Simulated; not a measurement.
Tl14+, 67 electrons, occupied as [Kr] 4d10 4f13.5 5s2 5p5.5 (fractional occupations, a model configuration). Calculated with a radial shooting solver on a logarithmic mesh with Libxc functionals: scalar-relativistic Kohn-Sham, BLYP, spin-polarised, spherical densities, finite nucleus; open shells are filled with parallel spins first (spin-orbit coupling, left out, can overturn this in heavy ions); Fermi nuclear charge, rms radius 5.4759 fm.

Normalised radial functions P(r) = r R(r), r in bohr:

```
   r/bohr * 4f down, o 5s up (the largest magnitude, 1.53, reaches the edge; | marks zero, & curves that meet)
 0.002709                             *  o
 0.003104                             *  o
 0.003528                             *   o
 0.004042                             *   o
  0.00463                             *   o
 0.005263                             *   o
 0.006029                             *   o
 0.006908                             *   o
 0.007914                             *   o
 0.008995                             *   o
  0.01031                             *   o
  0.01181                             *  o
  0.01342                             *  o
  0.01537                             * o
  0.01761                             *o
  0.02018                            o*
  0.02293                           o *
  0.02628                          o  *
   0.0301                        o    *
  0.03421                       o     *
   0.0392                       o     *
  0.04491                      o      |*
  0.05145                       o     |*
  0.05848                        o    |*
    0.067                          o  | *
  0.07676                             o  *
  0.08724                             |  o*
  0.09995                             |    *o
   0.1145                             |      * o
   0.1312                             |        *o
   0.1491                             |        o  *
   0.1708                             |     o        *
   0.1957                             |o                *
   0.2224                        o    |                    *
   0.2548                   o         |                       *
    0.292                o            |                         *
   0.3345                o            |                          *
   0.3802                   o         |                          *
   0.4356                          o  |                         *
    0.499                             |     o                *
   0.5672                             |             o     *
   0.6498                             |                *  o
   0.7444                             |            *          o
   0.8529                             |        *             o
   0.9694                             |     *             o
    1.111                             |   *          o
    1.272                             | *       o
    1.446                             |*    o
    1.657                             *  o
    1.898                             *o
    2.175                             &
    2.472                             &
    2.832                             &
```

4f down: eigenvalue -391.09 eV, 0 radial nodes, <r> = 0.454 bohr, 90 % of the charge inside 0.716 bohr. 5s up: eigenvalue -390.34 eV, 4 radial nodes at r = 0.0191, 0.0768, 0.199, 0.457 bohr, <r> = 0.826 bohr, 90 % of the charge inside 1.16 bohr.

The calculation behind this needed 0.36 s (wall time) on one thread (processor not recorded).
